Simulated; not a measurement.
The numbers below are computed, except where a source is named.
Dynamic dipole polarisability and lines of neutral nobelium, [Rn] 5f14 7s2. Code: a radial shooting solver on a logarithmic mesh with Libxc functionals. Model: scalar-relativistic Kohn-Sham, LB94 model potential, spin-unpolarised, spherical densities, finite nucleus; Fermi nuclear charge, rms radius of each element as measured or else 0.836 A^(1/3) + 0.57 fm. Time-dependent linear response with the Hartree and adiabatic LDA kernel, continuum included through the Sternheimer equations, no spin-orbit coupling, so fine structure and intercombination lines are absent. Lines are the poles of the dipole polarisability below minus the highest occupied eigenvalue, found on a grid refined at the orbital gaps; the lowest seven at most are given, and weak or close lines can be missed. The first line takes the name of the lowest orbital gap if no other gap lies below it; otherwise a line is named after a gap within 0.6 % of it, if that gap stands alone.

photon energy (eV)  alpha (bohr^3)
0                            72.83
0.383                        73.25
0.894                        75.17
1.404                        78.95
1.915                        85.25
2.426                        95.49
2.936                        112.8
3.447                        146.0
3.958                        229.4
4.468                        794.8
4.979                       -367.8
5.490                       -121.2
6.000                       -53.33
6.511                        319.1
7.022                        7.196
7.532                        13.63

Lines (eV, oscillator strength): 4.645 (266.9 nm, 7s-7p), f = 1.69; 6.531 (189.9 nm, 7s-8p), f = 0.122; 7.059 (175.6 nm, 7s-9p), f = 0.0281; 7.311 (169.6 nm, unassigned), f = 0.0106; 7.536 (164.5 nm, unassigned), f = 0.00252. Higher lines, where found, are left out when the end of the mesh affects them. Those listed give 83 % of the static polarisability (sum of f/w^2). Orbital energy gaps for comparison: 7s-7p 4.270 eV; 7s-8p 6.506 eV; 7s-9p 7.055 eV; 5f-6d 7.491 eV. At laser wavelengths: 1550 nm 74.69, 1064 nm 76.92, 780 nm 80.89, 532 nm 93.18, 355 nm 150.4 bohr^3.

Time and hardware: the calculation behind this needed 17 s on one thread (processor not recorded).
